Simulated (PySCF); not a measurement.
BF$_{2}$, charge +1, singlet, at a GFN2-xTB geometry (a state made from the parent by changing its charge); PySCF with CASSCF(6,5)/def2-SVP.

Starting point, a job that works:

The PySCF input:
```python
from pyscf import gto, scf, mcscf
import numpy

mol = gto.M(
    atom='''
F    -0.000000   -0.000000   -1.218958
B     0.000000    0.000000    0.000000
F     0.000000    0.000000    1.218958
''',
    basis='def2-svp',
    charge=1,
    spin=0,
    verbose=4,
)

mf = scf.RHF(mol)
mf.kernel()
mc = mcscf.CASSCF(mf, 5, 6)
mc.fix_spin_(ss=0.0)
mc.kernel()
occ = numpy.linalg.eigvalsh(mc.fcisolver.make_rdm1(mc.ci, mc.ncas, mc.nelecas))[::-1]
ss = mc.fcisolver.spin_square(mc.ci, mc.ncas, mc.nelecas)[0]
print('natural occupations', occ.round(4), ' <S^2>', round(ss, 4))
```

It converges to -223.18007 Eh.

Edit:
```diff
 mf.kernel()
-mc = mcscf.CASSCF(mf, 5, 6)
+mc = mcscf.CASSCF(mf, 6, 5)
 mc.fix_spin_(ss=0.0)
```

### Question
Predict the outcome of the edited job.

### Answer
The numbers of orbitals and electrons are swapped; PySCF takes orbitals first. The run stops with an error: `AssertionError`.

Edit:
```diff
 mf.kernel()
-mc = mcscf.CASSCF(mf, 5, 6)
+mc = mcscf.CASSCF(mf, 43, 6)
 mc.fix_spin_(ss=0.0)
```

### Question
What happens when this is run?

### Answer
The active space reaches past the basis. The run stops with an error: `AssertionError`.
